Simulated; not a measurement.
Og I, configuration [Rn] 5f14 6d8 7s2 7p6 6f2 (a chosen configuration; the ground configuration is not known). Method: scalar-relativistic Kohn-Sham, SCAN, spin-polarised, spherical densities, finite nucleus; open shells are filled with parallel spins first (spin-orbit coupling, left out, can overturn this in heavy ions); meta-GGA in the generalised Kohn-Sham scheme; Fermi nuclear charge, rms radius 6.14 fm (estimated from 0.836 A^(1/3) + 0.57 fm); computed with a radial shooting solver on a logarithmic mesh with Libxc functionals.

Normalised radial functions P(r) = r R(r), r in bohr:

r	7s up	7p up	6f up
0.002579	0.1053	0.0133	0.0000
0.003697	0.0964	0.0220	0.0000
0.005299	0.0710	0.0353	0.0000
0.007595	0.0243	0.0543	0.0000
0.01089	-0.0422	0.0782	0.0001
0.0156	-0.1118	0.1004	0.0005
0.02255	-0.1439	0.1044	0.0017
0.03232	-0.0837	0.0645	0.0053
0.04632	0.0732	-0.0305	0.0148
0.06639	0.1976	-0.1297	0.0358
0.09516	0.0791	-0.1063	0.0703
0.1364	-0.2161	0.0858	0.1017
0.1955	-0.1729	0.1865	0.0837
0.2802	0.2791	-0.0671	-0.0186
0.4016	0.2119	-0.2626	-0.1379
0.5757	-0.4311	0.0936	-0.1251
0.8251	-0.2962	0.4039	0.0555
1.183	0.6088	-0.0239	0.2651
1.695	0.9223	-0.6477	0.3702
2.43	0.4998	-0.7267	0.3647
3.483	0.1252	-0.3953	0.3020
4.992	0.0124	-0.1079	0.2494
7.155	0.0004	-0.0134	0.2272
10.26	0.0000	-0.0006	0.2134
14.7	0.0000	0.0000	0.1752
21.07	0.0000	0.0000	0.0931
30.2	0.0000	0.0000	0.0221

7s up: eigenvalue -40.147 eV, 6 radial nodes at r = 0.00875, 0.0398, 0.105, 0.226, 0.453, 0.934 bohr, <r> = 1.71 bohr, 90 % of the charge inside 2.42 bohr. 7p up: eigenvalue -16.066 eV, 5 radial nodes at r = 0.0419, 0.118, 0.262, 0.539, 1.17 bohr, <r> = 2.39 bohr, 90 % of the charge inside 3.44 bohr. 6f up: eigenvalue -0.378 eV, 2 radial nodes at r = 0.266, 0.753 bohr, <r> = 8.03 bohr, 90 % of the charge inside 16.5 bohr.

The run behind this took 1.2 s on one thread (processor not recorded).
